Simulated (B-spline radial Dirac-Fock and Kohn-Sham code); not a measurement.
# EELS cross sections of the Fl N2 edge

System: the free flerovium atom, 1s2 2s2 2p6 3s2 3p6 3d10 4s2 4p6 4d10 4f14 5s2 5p6 5d10 5f14 6s2 6p6 6d10 7s2 7p2 (predicted ground configuration). Model: the first Born approximation with generalised oscillator strengths from a Dirac-Hartree-Slater potential (longitudinal and transverse terms; continuum final states only, so no white lines or fine structure). Program: a B-spline atomic structure program. The edge is taken at 3002.8 eV (orbital energy of the model).

Edge shape dσ/dE in barn per eV:

| E − edge (eV) | 100 kV, 5 mrad | 120 kV, 10 mrad | 120 kV, 100 mrad |
| --- | --- | --- | --- |
| 1 | 0.00111 | 0.00470 | 0.0727 |
| 3 | 0.00116 | 0.00492 | 0.0768 |
| 6 | 0.00122 | 0.00518 | 0.0820 |
| 10 | 0.00130 | 0.00553 | 0.0893 |
| 15 | 0.00138 | 0.00586 | 0.0970 |
| 20 | 0.00140 | 0.00595 | 0.0995 |
| 30 | 0.00138 | 0.00588 | 0.100 |
| 40 | 0.00136 | 0.00580 | 0.103 |
| 50 | 0.00134 | 0.00575 | 0.115 |
| 65 | 0.00134 | 0.00575 | 0.159 |
| 80 | 0.00133 | 0.00570 | 0.172 |
| 100 | 0.00130 | 0.00558 | 0.157 |
| 125 | 0.00126 | 0.00541 | 0.144 |
| 150 | 0.00122 | 0.00527 | 0.137 |
| 200 | 0.00116 | 0.00503 | 0.129 |
| 250 | 0.00111 | 0.00480 | 0.123 |
| 300 | 0.00105 | 0.00459 | 0.117 |

For the first setting the maximum lies 20 eV above the edge. The intensity 300 eV above the edge is 76 % of the maximum.

Values without a named source are computed, but for edge energies of neutral atoms, which are taken from tables.
